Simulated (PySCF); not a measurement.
Level of theory: ωB97X-D3(BJ)/def2-TZVP // PBE0-D3(BJ)/def2-SVP run with PySCF. Gas-phase values, no solvent. One relaxed conformer stands for a flexible species; it need not be the lowest. Excitations are Tamm–Dancoff values on a coarser integration grid. The basis has no diffuse functions, so Rydberg states are missing or too high.

Reference species (SMILES): `[SH][In]([SH])[SH]` (neutral, multiplicity 1).

```yaml
T1 excitation (TDA): 4.69 eV
S1–T1 gap (TDA): 0.34 eV
```

Changed species: `C[N](C)[In]([SH])[N](C)C` (1 of 3 N(CH3)2 replaced by SH; the reference has 3 of 3 N(CH3)2 replaced by SH).

Q: What does the change do to the T1 excitation (TDA) and S1–T1 gap (TDA)?

A: the T1 excitation (TDA) decreases by 0.81 eV, to 3.88 eV; the S1–T1 gap (TDA) goes up by 0.05 eV, to 0.39 eV.
